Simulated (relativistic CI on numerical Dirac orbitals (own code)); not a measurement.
# Calculated levels, Am XC

These numbers are calculated, not measured: Dirac-Coulomb-Breit CI, orbitals from a KLI potential per configuration, model QED (radiative potential, 1s self-energy scaled to tabulated hydrogen-like ionisation energies), unscaled Slater integrals (own radial code, finite nucleus).

Configurations in the expansion (outside the closed core 1s2): 2s2 2p2, 2s 2p3, 2p4, 2s2 2p 3s, 2s2 2p 3p, 2p3 3s, 2s2 2p 3d, 2p3 3p, 2p3 3d, 2s 2p2 3s, 2s 2p2 3p, 2s 2p2 3d, 2s2 2p 4s, 2s2 2p 4p, 2s2 2p 4d, 2s2 2p 4f. Levels of other configurations are missing.

The lowest level is 2s2 2p2 3P_0, with 67 % of that term; Hund's rules for 2s2 2p2 give 3P with J = 0, in agreement.

| No. | Configuration | Term | J | E (Ry) | % | Next component (%) | Landé g |
| --- | --- | --- | --- | --- | --- | --- | --- |
| 1 | 2s2 2p2 | 3P | 0 | 0.00 | 67 | 33 1S |  |
| 2 | 2s2 2p2 | 3P | 1 | 344.23 | 100 |  | 1.446 |
| 3 | 2s2 2p2 | 1D | 2 | 345.40 | 66 | 34 3P | 1.100 |
| 4 | 2s 2p3 | 3P° | 2 | 378.77 | 49 | 24 5S° | 1.444 |
| 5 | 2s 2p3 | 1P° | 1 | 388.09 | 32 | 29 3D° | 1.104 |
| 6 | 2s2 2p2 | 3P | 2 | 693.84 | 66 | 34 1D | 1.269 |
| 7 | 2s2 2p2 | 1S | 0 | 700.63 | 67 | 33 3P |  |
| 8 | 2s 2p3 | 5S° | 2 | 720.58 | 51 | 46 3D° | 1.523 |
| 9 | 2s 2p3 | 3D° | 3 | 723.96 | 100 |  | 1.262 |
| 10 | 2s 2p3 | 3P° | 0 | 731.78 | 100 |  |  |
| 11 | 2s 2p3 | 3S° | 1 | 734.08 | 54 | 44 3D° | 1.284 |
| 12 | 2s 2p3 | 1D° | 2 | 734.37 | 74 | 21 3D° | 1.016 |
| 13 | 2s 2p3 | 3P° | 1 | 734.90 | 65 | 33 1P° | 1.246 |
| 14 | 2p4 | 3P | 2 | 770.89 | 67 | 33 1D | 1.275 |
| 15 | 2p4 | 1S | 0 | 777.83 | 65 | 34 3P |  |
| 16 | 2s 2p3 | 3P° | 2 | 1076.65 | 50 | 21 5S° | 1.420 |
| 17 | 2s 2p3 | 1P° | 1 | 1085.90 | 34 | 27 3D° | 1.121 |
| 18 | 2p4 | 3P | 1 | 1117.88 | 100 |  | 1.446 |
| 19 | 2p4 | 1D | 2 | 1119.06 | 67 | 33 3P | 1.095 |
| 20 | 2s2 2p 3s | 3P° | 0 | 1414.82 | 100 |  |  |
| 21 | 2s2 2p 3s | 3P° | 1 | 1415.07 | 67 | 33 1P° | 1.270 |
| 22 | 2s2 2p 3p | 3D | 1 | 1424.49 | 74 | 22 1P | 0.603 |
| 23 | 2s2 2p 3p | 3P | 0 | 1430.44 | 66 | 33 1S |  |
| 24 | 2s 2p2 3s | 5P | 1 | 1447.25 | 39 | 33 3S | 1.952 |
| 25 | 2s 2p2 3s | 3P | 0 | 1451.79 | 67 | 32 1S |  |
| 26 | 2s 2p2 3p | 3P° | 1 | 1457.96 | 33 | 19 5D° | 1.285 |
| 27 | 2s 2p2 3p | 3P° | 0 | 1458.20 | 54 | 39 5D° |  |
| 28 | 2p4 | 3P | 0 | 1471.40 | 66 | 34 1S |  |
| 29 | 2s2 2p 3p | 3D | 2 | 1528.78 | 51 | 33 1D | 1.124 |
| 30 | 2s2 2p 3p | 3P | 1 | 1528.90 | 49 | 30 3S | 1.490 |
| 31 | 2s2 2p 3d | 3F° | 2 | 1535.08 | 75 | 20 1D° | 0.723 |
| 32 | 2s2 2p 3d | 3D° | 1 | 1537.21 | 50 | 33 1P° | 0.822 |
| 33 | 2s2 2p 3d | 3P° | 2 | 1559.62 | 34 | 25 3D° | 1.329 |
| 34 | 2s2 2p 3d | 3F° | 3 | 1560.51 | 45 | 33 1F° | 1.075 |
| 35 | 2s 2p2 3p | 3P° | 2 | 1562.09 | 27 | 14 2s2 2p 3d 3P° | 1.411 |
| 36 | 2s 2p2 3p | 3D° | 1 | 1562.13 | 29 | 27 3P° | 1.147 |
| 37 | 2s 2p2 3d | 3D | 1 | 1567.79 | 49 | 33 5F | 0.480 |
| 38 | 2s 2p2 3d | 3D | 2 | 1568.15 | 30 | 17 3F | 1.071 |
| 39 | 2s 2p2 3d | 3D | 3 | 1592.32 | 40 | 16 5D | 1.303 |
| 40 | 2s 2p2 3d | 3D | 2 | 1593.93 | 26 | 25 3F | 1.042 |
| 41 | 2s2 2p 3s | 3P° | 2 | 1766.16 | 99 | 1 2p3 3s 3P° | 1.445 |
| 42 | 2s2 2p 3s | 1P° | 1 | 1767.14 | 66 | 33 3P° | 1.098 |
| 43 | 2s2 2p 3p | 3P | 1 | 1778.17 | 49 | 28 3S | 1.429 |
| 44 | 2s2 2p 3p | 3D | 2 | 1778.18 | 48 | 33 1D | 1.115 |
| 45 | 2s 2p2 3s | 5P | 2 | 1789.26 | 83 | 8 3P | 1.692 |
| 46 | 2s 2p2 3s | 3D | 3 | 1792.32 | 65 | 35 5P | 1.382 |
| 47 | 2s 2p2 3s | 3P | 1 | 1792.44 | 63 | 21 5P | 1.512 |
| 48 | 2s 2p2 3s | 3D | 2 | 1795.37 | 37 | 37 3P | 1.170 |
| 49 | 2s 2p2 3p | 5P° | 1 | 1799.53 | 39 | 30 5D° | 1.824 |
| 50 | 2s 2p2 3p | 5D° | 2 | 1800.35 | 44 | 27 3D° | 1.290 |
| 51 | 2s 2p2 3s | 3D | 1 | 1801.51 | 49 | 44 1P | 0.780 |
| 52 | 2s 2p2 3s | 3P | 0 | 1801.59 | 100 |  |  |
| 53 | 2s 2p2 3p | 3D° | 3 | 1802.56 | 32 | 29 3F° | 1.161 |
| 54 | 2s 2p2 3s | 3P | 1 | 1802.63 | 75 | 14 5P | 1.514 |
| 55 | 2s 2p2 3s | 1D | 2 | 1802.66 | 40 | 37 3P | 1.168 |
| 56 | 2s 2p2 3p | 3P° | 2 | 1807.87 | 44 | 15 3D° | 1.409 |
| 57 | 2s 2p2 3p | 3D° | 1 | 1810.88 | 58 | 15 3P° | 0.872 |
| 58 | 2s 2p2 3p | 3P° | 0 | 1810.89 | 50 | 27 5D° |  |
| 59 | 2s 2p2 3p | 3F° | 2 | 1810.97 | 43 | 25 3D° | 0.891 |
| 60 | 2s 2p2 3p | 1P° | 1 | 1817.07 | 29 | 27 3D° | 1.109 |
| 61 | 2p3 3s | 3P° | 2 | 1835.37 | 49 | 23 5S° | 1.449 |
| 62 | 2p3 3s | 1P° | 1 | 1836.42 | 32 | 27 3D° | 1.104 |
| 63 | 2p3 3p | 3D | 2 | 1844.89 | 25 | 21 1D | 1.117 |
| 64 | 2p3 3p | 3P | 1 | 1844.93 | 32 | 19 5P | 1.435 |
| 65 | 2s2 2p 3p | 3D | 3 | 1878.63 | 99 | 1 2p3 3p 3D | 1.289 |
| 66 | 2s2 2p 3p | 1P | 1 | 1878.74 | 55 | 37 3S | 1.294 |
| 67 | 2s2 2p 3p | 3P | 2 | 1881.91 | 65 | 33 1D | 1.287 |
| 68 | 2s2 2p 3p | 1S | 0 | 1884.82 | 66 | 33 3P |  |
| 69 | 2s2 2p 3d | 3D° | 2 | 1887.46 | 52 | 22 1D° | 1.014 |
| 70 | 2s2 2p 3d | 3F° | 3 | 1888.17 | 53 | 37 1F° | 1.031 |

Energies count from the lowest computed level; ° marks odd parity.

The mean weight of the leading LS term, summed over parents, in these 70 levels is 57 %, and that of the leading jj configuration (from the same eigenvectors) 99 %, so the LS labels are nominal.

At this charge energies of transitions that change n are usually good to better than 1 %, and those within a shell (Δn = 0) to a few per cent.

LS names give the leading component of a level, which can be under half, so a name can repeat, a term be missing and a line seem to break the LS rules.

Run time: the calculation behind this took 0.6 s of wall time on one thread (processor not recorded).
